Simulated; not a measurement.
Reactions of C$_{2}$H$_{5}$BF$_{2}$ (`CC(F)BF`).

Program: an electronic-structure code. Geometries: PBE0-D4/def2-TZVP. ΔE: electronic, gas phase. CBS: MP2 limit from def2 TZ/QZ plus the TZ coupled-cluster correction, frozen cores. This one scheme is used for every species. Elements past krypton have def2 core potentials. For As, Br, In outer-core shells are correlated without core-valence functions, which leaves a few kJ/mol of doubt a bond. Scalar relativity is left out up to krypton. Each species was taken in one conformer, which may not be the lowest. Close contacts that the SMILES don't draw, and that count in the energies: Al···F 2.07 Å in `CC(F)[BH][AlH2]`.

Question: Order these by ΔE at CCSD(T)/CBS, lowest first. (An estimate is asked.)
A. `CC(F)BF` + `BO` → `BOBF` + `CCF`
B. `CC(F)BF` + HBr → `FBBr` + `CCF`
C. `CC(F)BF` + arsine → `FB[AsH2]` + `CCF`
D. `CC(F)BF` + `OCF` → `CC(F)OCF` + `BF`
E. `CC(F)BF` + `N=[C](F)[AlH2]` → `CC(F)[BH][AlH2]` + `N=C(F)F`
F. `CC(F)BF` + `OC(F)F` → `CC(F)OC(F)F` + `BF`
G. `CC(F)BF` + dimethylamine → `CN(C)BF` + `CCF`
H. `CC(F)BF` + `C[O][In]([OH])[SH]` → `C[O][In]([SH])[O]C` + `FBCF`

Answer: G (-37.3 kcal/mol), A (-30.9 kcal/mol), B (-22.0 kcal/mol), C (-4.5 kcal/mol), D (+5.8 kcal/mol), F (+9.4 kcal/mol), H (+18.2 kcal/mol), E (+48.1 kcal/mol).

Largest T1 diagnostic: 0.016, for `C[O][In]([OH])[SH]`.

Wall-clock times of runs on species here: PBE0-D4/def2-TZVP vibrational analysis (18 runs), 2.1 s to 3.3 min each. They ran on 2 to 4 threads of various AMD EPYC, Arm Neoverse and Intel Xeon processors (where recorded), plus one NVIDIA H100 GPU for one of the runs. Some shared hosts and GPUs; development build.
